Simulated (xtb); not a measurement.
xtb input (GFN-FF):

```bash
xtb mol.xyz --gfnff --opt tight --chrg 0 --uhf 2
```
mol.xyz:
```
2

Al    -0.00000000    -0.00000000    -1.20443026
Cl     0.00000000     0.00000000     0.92103490
```

End of the output:

```
         :::::::::::::::::::::::::::::::::::::::::::::::::::::
         ::                     SUMMARY                     ::
         :::::::::::::::::::::::::::::::::::::::::::::::::::::
         :: total energy              -0.074364016033 Eh    ::
         :: gradient norm              0.000116055756 Eh/a0 ::
         ::.................................................::
         :: bond energy               -0.071089307826 Eh    ::
         :: angle energy               0.000000000000 Eh    ::
         :: torsion energy             0.000000000000 Eh    ::
         :: repulsion energy           0.004757570404 Eh    ::
         :: electrostat energy        -0.007404312103 Eh    ::
         :: dispersion energy         -0.000627966508 Eh    ::
         :: HB energy                  0.000000000000 Eh    ::
         :: XB energy                  0.000000000000 Eh    ::
         :: bonded atm energy          0.000000000000 Eh    ::
         :: external energy            0.000000000000 Eh    ::
         :: add. restraining           0.000000000000 Eh    ::
         :: total charge               0.000000000000 e     ::
         :::::::::::::::::::::::::::::::::::::::::::::::::::::

           -------------------------------------------------
          |                Property Printout                |
           -------------------------------------------------

molecular dipole:
                 x           y           z       tot (Debye)
 q only:        0.000       0.000      -0.637       1.620
           -------------------------------------------------
          |                Geometry Summary                 |
           -------------------------------------------------

      molecular mass/u    :       62.4344761
   center of mass at/Å    :        0.0000000       0.0000000       0.0057671
  moments of inertia/u·Å² :        0.0000000E+00   0.7238858E+02   0.7238858E+02
rotational constants/cm⁻¹ :             Infinity   0.2328770E+00   0.2328770E+00

 * 1 selected distances

     #   Z          #   Z                                           value/Å
     0   0          0   0                                         0.0000000 (max)

 * 0 distinct bonds (by element types)

   Z      Z             #   av. dist./Å        max./Å        min./Å

optimized geometry written to: xtbopt.xyz

           -------------------------------------------------
          | TOTAL ENERGY               -0.074364016033 Eh   |
          | GRADIENT NORM               0.000116055756 Eh/α |
           -------------------------------------------------
########################################################################
[WARNING] Runtime exception occurred
-1- gfnff_setup: Could not read topology file.
########################################################################

------------------------------------------------------------------------
------------------------------------------------------------------------
 total:
 SCF:
 ANC optimizer:
```
